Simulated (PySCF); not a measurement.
**Finite-field polarisability of Po⁺ (polonium, charge +1)**

[Xe] 4f14 5d10 6s2 6p3, high-spin 4S determinant. Calculation: PySCF 2.14, in aug-cc-pVTZ-PP with one added diffuse shell each of d, f type with ECP60MDF (6s5p5d3f, 67 functions); a scalar-relativistic core potential. Frozen: 5s2 5p6 5d10. Energy changes in a uniform field (μhartree):

| axis | F (au) | HF | MP2 | CCSD | CCSD(T) |
| --- | --- | --- | --- | --- | --- |
| x | 0.0028 | -99.103 | -99.660 | -99.875 | -99.963 |
| x | 0.0056 | -396.551 | -398.779 | -399.636 | -399.990 |

Derive α along x at CCSD(T) from the two fields.

With ΔE = −αF²/2 − γF⁴/24, α = −(16 ΔE(F) − ΔE(2F))/(6F²) = 25.50 bohr³.

And the mean polarisability at each level?

HF 25.28, MP2 25.42, CCSD 25.48, CCSD(T) 25.50 bohr³.

Spin-orbit coupling is strong in this species (close to jj coupling), so the high-spin LS determinant is a model state, not a physical level.
